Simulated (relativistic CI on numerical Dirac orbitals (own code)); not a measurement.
# Line list: Electric-dipole lines, Ra¹⁰⁺

These numbers are calculated, not measured: Dirac-Coulomb-Breit CI, orbitals from a KLI potential per configuration, model QED, unscaled Slater integrals (own radial code, finite nucleus).

Configurations in the expansion (outside the closed core [Kr] 4d10 4f14): 5s2 5p6 5d10, 5s2 5p6 5d9 6s, 5s2 5p6 5d9 5f, 5s2 5p6 5d9 6p, 5s2 5p6 5d9 5g, 5s2 5p6 5d9 6d, 5s2 5p5 5d10 5f, 5s2 5p6 5d9 7s, 5s2 5p6 5d9 7p, 5s2 5p6 5d9 6f, 5s2 5p5 5d10 5g, 5s2 5p5 5d10 6s, 5s2 5p6 5d9 7d, 5s2 5p6 5d9 8s, 5s2 5p6 5d9 8p, 5s 5p6 5d10 5f, 5s2 5p6 5d9 7f, 5s2 5p5 5d10 6p, 5s 5p6 5d10 5g, 5s2 5p5 5d10 6d. Double excitations out of closed p, d and f shells are left out; levels of such configurations are missing from the list, as are those of other unlisted configurations, and high levels can miss mixing partners.

```tsv
λ vac (nm)	Lower	Upper	A (s⁻¹)	log gf	S velocity/length
8.6176	5s2 5p6 5d10 1S_0 [1]	5s2 5p5 5d10 6s 1P°_1 [123]	5.89e+11	0.29	0.66
9.6095	5s2 5p6 5d9 6p 3F°_2 [8]	5s2 5p5 5d10 6p 3D_1 [192]	7.74e+11	0.51	0.84
9.6413	5s2 5p6 5d9 6s 1D_2 [5]	5s2 5p5 5d10 6s 3P°_1 [183]	7.75e+11	0.51	0.86
11.751	5s2 5p6 5d10 1S_0 [1]	5s2 5p6 5d9 5f 1P°_1 [46]	2.07e+12	1.11	0.61
12.989	5s2 5p6 5d9 6s 3D_2 [3]	5s2 5p5 5d10 6s 1P°_1 [123]	3.62e+11	0.44	0.82
12.995	5s2 5p6 5d9 6p 3P°_2 [6]	5s2 5p5 5d10 6p 3P_1 [160]	4.24e+11	0.51	0.81
13.013	5s2 5p6 5d9 6p 3F°_4 [10]	5s2 5p5 5d10 6p 3D_3 [170]	3.56e+11	0.80	0.79
13.023	5s2 5p6 5d9 6s 3D_3 [2]	5s2 5p5 5d10 6s 3P°_2 [115]	4.02e+11	0.71	0.79
13.041	5s2 5p6 5d9 6p 3F°_3 [7]	5s2 5p5 5d10 6p 3D_2 [161]	3.94e+11	0.70	0.79
13.053	5s2 5p6 5d9 5f 3H°_5 [22]	5s2 5p5 5d10 5f 3G_4 [177]	3.20e+11	0.87	0.86
13.062	5s2 5p6 5d9 5f 3H°_6 [21]	5s2 5p5 5d10 5f 3G_5 [176]	3.10e+11	0.94	0.88
13.066	5s2 5p6 5d9 6p 3D°_3 [13]	5s2 5p5 5d10 6p 3P_2 [172]	3.17e+11	0.61	0.81
23.008	5s2 5p6 5d9 5f 3H°_4 [31]	5s2 5p6 5d9 5g 3I_5 [114]	1.02e+11	0.95	1.00
23.117	5s2 5p6 5d9 5f 3H°_5 [22]	5s2 5p6 5d9 5g 3I_6 [88]	1.01e+11	1.02	1.01
23.121	5s2 5p6 5d9 5f 3H°_6 [21]	5s2 5p6 5d9 5g 3I_7 [87]	1.07e+11	1.11	1.01
23.453	5s2 5p6 5d9 5f 1H°_5 [33]	5s2 5p6 5d9 5g 3I_6 [117]	1.04e+11	1.05	0.99
23.771	5s2 5p6 5d9 5f 3G°_4 [35]	5s2 5p6 5d9 5g 3H_5 [121]	9.46e+10	0.95	0.97
23.824	5s2 5p6 5d9 5f 3G°_5 [27]	5s2 5p6 5d9 5g 3H_6 [92]	9.13e+10	1.00	0.98
33.943	5s2 5p6 5d9 6p 3P°_2 [6]	5s2 5p6 5d9 6d 3D_2 [39]	3.11e+10	0.43	0.91
34.336	5s2 5p6 5d9 6p 3F°_2 [8]	5s2 5p6 5d9 6d 3G_3 [49]	3.93e+10	0.69	1.03
34.705	5s2 5p6 5d9 6p 3F°_3 [7]	5s2 5p6 5d9 6d 3G_4 [38]	3.99e+10	0.81	1.05
40.673	5s2 5p6 5d9 6d 3G_4 [38]	5s2 5p6 5d9 6f 3H°_5 [71]	4.02e+10	1.04	0.94
42.216	5s2 5p6 5d9 6s 3D_3 [2]	5s2 5p6 5d9 6p 3D°_3 [13]	1.18e+10	0.35	0.87
42.304	5s2 5p6 5d9 6d 3G_5 [42]	5s2 5p6 5d9 6f 3H°_6 [72]	3.98e+10	1.14	0.93
44.310	5s2 5p6 5d9 6p 3F°_4 [10]	5s2 5p6 5d9 6d 3G_5 [42]	2.74e+10	0.95	1.06
44.399	5s2 5p6 5d9 6s 3D_3 [2]	5s2 5p6 5d9 6p 3F°_4 [10]	1.70e+10	0.65	1.11
44.507	5s2 5p6 5d9 6p 3F°_3 [17]	5s2 5p6 5d9 6d 3G_4 [52]	2.70e+10	0.86	1.04
44.564	5s2 5p6 5d9 6s 3D_2 [3]	5s2 5p6 5d9 6p 1D°_2 [12]	1.42e+10	0.32	0.89
44.747	5s2 5p6 5d9 6s 1D_2 [5]	5s2 5p6 5d9 6p 3F°_3 [17]	1.64e+10	0.54	1.08
44.955	5s2 5p6 5d9 6p 3D°_3 [13]	5s2 5p6 5d9 6d 3F_4 [45]	1.93e+10	0.72	1.01
```

Terms are leading LS components. Brackets give the number of a level in order of energy, since labels repeat. The list gives strong lines, with weight on those to low levels, among the lowest 193 of 223 levels, so that lines to higher ones, which can be the strongest, are missing. Levels whose partners in the same complex of configurations lie outside the list can be far off, and so can their lines. Rates are taken at the computed energies, electric ones in the length gauge. A velocity-to-length ratio far from 1 marks an uncertain rate.

At this charge transitions that keep the count of f electrons are usually good to a few per cent. Levels and lines within the n = 5 or 6 shells can be off by up to 10 % or somewhat more, and those that change n by about 2 %, since core polarisation is missing. Levels that differ in their count of f electrons can be misplaced by several ten thousand cm⁻¹, since the correlation energy of f electrons is missing or only estimated; rates across such gaps can be off by orders of magnitude.

LS names give the leading component of a level, which can be under half, so a name can repeat, a term be missing and a line seem to break the LS rules.

Run time: the run behind this needed 1.8 s on one thread of Intel Xeon 6975P-C (Granite Rapids). The host was shared with other jobs.
